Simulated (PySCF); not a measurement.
# Structure elucidation problem

Molecular formula: C₄H₉FSi. Simulated spectra:

¹H NMR (400 MHz, computed): δ 6.14 (m, 1H), 5.66 (m, 2H), 4.21 (s, 3H), 1.72 (d, 3H).

¹³C{¹H} NMR (computed): δ 143.5 (C), 143.2 (CH), 88.7 (CH2), 19.1 (CH3).

One conformer, gas phase, relativity neglected, equivalent nuclei averaged. NMR shieldings at PBE0/pcSseg-1/GIAO; geometry: GFN2-xTB; PySCF 2.14.

Shifts are taken against calculated references (same method and geometry level): ¹H (31.72 ppm) and ¹³C (186.93 ppm) against TMS.

Which candidate is it?
A. C=C(F)CC[SiH3]
B. C[C@@H]1C[SiH2][C@@H]1F
C. C/C=C(/[SiH3])CF
D. C/C([SiH3])=C/CF

Answers

C. 

- The formula gives 1 degree of unsaturation (no ring in the answer).
- 4 carbon signals for 4 carbons: no two carbons are equivalent.
- Carbon types of the structure: 1 × C, 1 × CH, 1 × CH2, 1 × CH3, leaving 3 H on heteroatoms.
- δC 143.5: fully substituted alkene carbon; the olefinic region.
- δC 143.2: alkene CH; the olefinic region.
- δC 88.7: allylic sp3 CH2 bonded to F; deshielded by the electronegative neighbour.
- δH 6.14: hydrogen on an alkene CH; olefinic region.
- δH 5.66: hydrogen on an allylic sp3 CH2 bonded to F; its carbon carries F, hence the downfield position.

The others: C=C(F)CC[SiH3] would give 5 signals for carbon-bound and other non-exchanging H, not 4; C[C@@H]1C[SiH2][C@@H]1F would give 7 signals for carbon-bound and other non-exchanging H, not 4; C/C([SiH3])=C/CF has carbons computed at 143.4, 134.6, 89.1, 31.2.

Splittings by ¹⁹F in the carbon and heteronuclear signals aren't shown, as no couplings were computed. Shifts are as computed. Against solution values, carbons near 30 ppm lie about +3 ppm off and those near 130 ppm about +5 ppm. Of 1309 compounds with measured shifts, 239 miss one by over three times the rms of a fit or turn the order of signals round; such compounds aren't used in these exercises. Multiplicities follow the n + 1 count of equivalent neighbours, as no J values were calculated; m marks all less simple cases, F and P coupling included.

Time and hardware: 4 timed runs behind this (PBE0/pcSseg-1 NMR shielding; inputs of 15 atoms) needed 10 to 22 s of wall time each, on one thread of Arm Neoverse V1 or Arm Neoverse V2 (where recorded). Some hosts were shared, so the times are rough.
